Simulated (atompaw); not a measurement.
## Building the PAW (atompaw) potential for Ta (Z = 73) (PBE, scalar-relativistic).

atompaw 4.2.0.5 was run on this input:

```
Ta 73
GGA-PBE scalarrelativistic loggrid 2001 logderivrange -7 5 301
6 6 5 4 0 0
6 0 1.75
6 1 0.25
5 2 3
0 0 0
c
c
c
c
v
v
c
c
c
v
v
c
c
v
v
3
3.00 2.75 2.70 2.05
n
n
y
0.6
n
y
1.55
n
modrrkj vanderbiltortho sinc
bessel
1.35
1.95
1.70
3.00
3.00
3.00
0.65
0.65
PWSCFOUT
UPFDX 0.0125d0 UPFXMIN -7.d0 UPFZMESH 73.d0
END
```

Command:

```bash
atompaw < Ta.input > Ta.log
```

Output (summary file):

```
Completed calculations for Ta (AE)

 Exchange-correlation type: GGA, Perdew-Burke-Ernzerhof

 Radial integration grid is logarithmic
 r0 =   9.3554737E-05 h =   6.8294958E-03   n =      2001 rmax =   8.0000000E+01

 Scalar relativistic calculation

 AEatom converged in  47 iterations
   nz     =  73.00
   delta  =       5.855623193179E-15

 All Electron Orbital energies:
  n  l      occupancy      energy
  1  0      2.0000000E+00 -4.9517906E+03
  2  0      2.0000000E+00 -8.5078418E+02
  3  0      2.0000000E+00 -1.9492314E+02
  4  0      2.0000000E+00 -3.9765186E+01
  5  0      2.0000000E+00 -5.3948334E+00
  6  0      1.7500000E+00 -4.1912976E-01
  2  1      6.0000000E+00 -7.4550565E+02
  3  1      6.0000000E+00 -1.6361549E+02
  4  1      6.0000000E+00 -2.9497246E+01
  5  1      6.0000000E+00 -2.9250754E+00
  6  1      2.5000000E-01 -1.1680671E-01
  3  2      1.0000000E+01 -1.2710997E+02
  4  2      1.0000000E+01 -1.6360082E+01
  5  2      3.0000000E+00 -2.8914644E-01
  4  3      1.4000000E+01 -1.8448647E+00

 Total energy
   Total                    :   -31209.04380489707910

 ---
 Completed calculations for Ta (SC)

 Exchange-correlation type: GGA, Perdew-Burke-Ernzerhof

 Radial integration grid is logarithmic
 r0 =   9.3554737E-05 h =   6.8294958E-03   n =      2001 rmax =   8.0000000E+01

 Scalar relativistic calculation

 SCatom converged in   4 iterations
   nz     =  73.00
   delta  =       1.249706423569E-15

 Valence Electron Orbital energies:
  n  l      occupancy      energy
   5  0      2.0000000E+00 -5.3948334E+00
   6  0      1.7500000E+00 -4.1912976E-01
   5  1      6.0000000E+00 -2.9250754E+00
   6  1      2.5000000E-01 -1.1680671E-01
   5  2      3.0000000E+00 -2.8914644E-01
   4  3      1.4000000E+01 -1.8448647E+00

 Total energy
   Total                    :   -31209.04380482803026
   Valence                  :    -1228.41797143881604

 PAW parameters:
       lmax =            3
         rc =    3.0157205243774672
        irc =         1521
   rc_shape =    2.7595081447550189
    rc_vloc =    2.7035433544898066
    rc_core =    2.0572549840048375
   Vloc: truncated form - Vps(r)=A.sin(qr)/r for r<rc
   Projector type: modified RKKJ projectors + Vanderbilt ortho.
   Sinc^2 compensation charge shape zeroed at   2.7595E+00

 Number of basis functions     8
 No.   n  nodes  l      Energy         Cp coeff         Occ
  1    5    4    0   -0.5394833E+01  0.3125682E+00  0.2000000E+01
  2    6    5    0   -0.4191298E+00  0.7013636E+01  0.1750000E+01
  3    5    3    1   -0.2925075E+01  0.1110682E+01  0.6000000E+01
  4    6    4    1   -0.1168067E+00  0.6683959E+02  0.2500000E+00
  5    5    2    2   -0.2891464E+00  0.1177648E+02  0.3000000E+01
  6  999    3    2    0.6000000E+00  0.2609619E+01  0.0000000E+00
  7    4    0    3   -0.1844865E+01  0.3175672E-01  0.1400000E+02
  8  999    1    3    0.1550000E+01  0.4310147E-02  0.0000000E+00

 Eigenvalues of overlap operator (in the basis of projectors):
    1        1.33996629E-01
    2        4.51125695E-01
    3        1.00139550E+00
    4        2.38561092E+00
    5        4.23819821E+00
    6        6.38018413E+00
    7        1.30216636E+01
    8        1.08614976E+03

 Orbital leakage outside PAW augmentation regions
   orb  is_core?  %out_of_sphere
   1 0    T           0.00
   2 0    T           0.00
   3 0    T           0.00
   4 0    T           0.00
   5 0    F           0.03
   6 0    F          53.87
   2 1    T           0.00
   3 1    T          -0.00
   4 1    T           0.00
   5 1    F           0.34
   6 1    F          85.46
   3 2    T           0.00
   4 2    T           0.00
   5 2    F          19.27
   4 3    F           0.02

 Summary of PAW energies
   Total valence energy     :  -1228.41797562683018
   Smooth energy            :    364.30761687236753
   One center               :  -1592.72559249919777
   Smooth kinetic           :    488.73974162367495
   Vloc energy              :   -122.03636379522256
   Smooth exch-corr         :    -42.81103674992850
   One-center xc            :   -587.32855207917009
```

The run took about 47 s on one core of a shared server CPU.
